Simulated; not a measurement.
Minus the highest occupied eigenvalue as an estimate of the ionisation energy, Am80+ to Am94+. The LB94 potential has the -1/r tail that LDA and GGA lack but no energy functional. Calculated with a radial shooting solver on a logarithmic mesh with Libxc functionals: non-relativistic Kohn-Sham, LB94 model potential, spin-polarised, spherical densities, point nucleus; open shells are filled with parallel spins first (spin-orbit coupling, left out, can overturn this in heavy ions); relativity is left out, which matters for an element this heavy.

[
 {"species": "Am80+", "configuration": "[Ne] 3s2 3p3", "HOMO": "3p up", "-e(HOMO) (eV)": "10687.5", "<r> (bohr)": "0.144", "IE, NIST (eV)": "11000", "kind": "theory"},
 {"species": "Am81+", "configuration": "[Ne] 3s2 3p2", "HOMO": "3p up", "-e(HOMO) (eV)": "10848.0", "<r> (bohr)": "0.143", "IE, NIST (eV)": "12400", "kind": "theory"},
 {"species": "Am82+", "configuration": "[Ne] 3s2 3p1", "HOMO": "3p up", "-e(HOMO) (eV)": "11008.5", "<r> (bohr)": "0.143", "IE, NIST (eV)": "12600", "kind": "theory"},
 {"species": "Am83+", "configuration": "[Ne] 3s2", "HOMO": "3s", "-e(HOMO) (eV)": "11336.9", "<r> (bohr)": "0.152", "IE, NIST (eV)": "13000", "kind": "theory"},
 {"species": "Am84+", "configuration": "[Ne] 3s1", "HOMO": "3s up", "-e(HOMO) (eV)": "11496.6", "<r> (bohr)": "0.151", "IE, NIST (eV)": "13190", "kind": "theory"},
 {"species": "Am85+", "configuration": "[Ne]", "HOMO": "2p", "-e(HOMO) (eV)": "26505", "<r> (bohr)": "0.0552", "IE, NIST (eV)": "27110", "kind": "theory"},
 {"species": "Am86+", "configuration": "[He] 2s2 2p5", "HOMO": "2p down", "-e(HOMO) (eV)": "26918", "<r> (bohr)": "0.0549", "IE, NIST (eV)": "27550", "kind": "theory"},
 {"species": "Am87+", "configuration": "[He] 2s2 2p4", "HOMO": "2p down", "-e(HOMO) (eV)": "27327", "<r> (bohr)": "0.0547", "IE, NIST (eV)": "28040", "kind": "theory"},
 {"species": "Am88+", "configuration": "[He] 2s2 2p3", "HOMO": "2p up", "-e(HOMO) (eV)": "27842", "<r> (bohr)": "0.0544", "IE, NIST (eV)": "28500", "kind": "theory"},
 {"species": "Am89+", "configuration": "[He] 2s2 2p2", "HOMO": "2p up", "-e(HOMO) (eV)": "28264", "<r> (bohr)": "0.0542", "IE, NIST (eV)": "33700", "kind": "theory"},
 {"species": "Am90+", "configuration": "[He] 2s2 2p1", "HOMO": "2p up", "-e(HOMO) (eV)": "28682", "<r> (bohr)": "0.0539", "IE, NIST (eV)": "34300", "kind": "theory"},
 {"species": "Am91+", "configuration": "[He] 2s2", "HOMO": "2s", "-e(HOMO) (eV)": "29274", "<r> (bohr)": "0.0642", "IE, NIST (eV)": "35100", "kind": "theory"},
 {"species": "Am92+", "configuration": "[He] 2s1", "HOMO": "2s up", "-e(HOMO) (eV)": "29655", "<r> (bohr)": "0.0640", "IE, NIST (eV)": "35549", "kind": "theory"},
 {"species": "Am93+", "configuration": "[He]", "HOMO": "1s", "-e(HOMO) (eV)": "120958", "<r> (bohr)": "0.0159", "IE, NIST (eV)": "139770", "kind": "theory"},
 {"species": "Am94+", "configuration": "1s1", "HOMO": "1s up", "-e(HOMO) (eV)": "122565", "<r> (bohr)": "0.0158", "IE, NIST (eV)": "142154", "kind": "theory"}
]

Reference values: NIST Atomic Spectra Database (exp. = measured, semi-emp. = semi-empirical, theory = theoretical value adopted there). Relativity is left out here, which matters for elements this heavy. Open shells are spherical and high-spin; term and fine-structure splittings are not resolved. For the highly charged ions the gap to NIST does not measure LB94 alone. Relativity, which these runs lack, binds the s electron of Am94+ more strongly by about 20000 eV (Dirac minus Schroedinger energy of a one-electron ion with the same level; inner penetration adds to it), while NIST minus -e(HOMO) is 19588.5 eV. Steps in the NIST column where removal passes from j = l + 1/2 to j = l - 1/2 have no counterpart in these runs.

Timing: 15 timed runs behind this needed 0.03 to 0.1 s of wall time each (median 0.07 s), on one thread (processor not recorded).
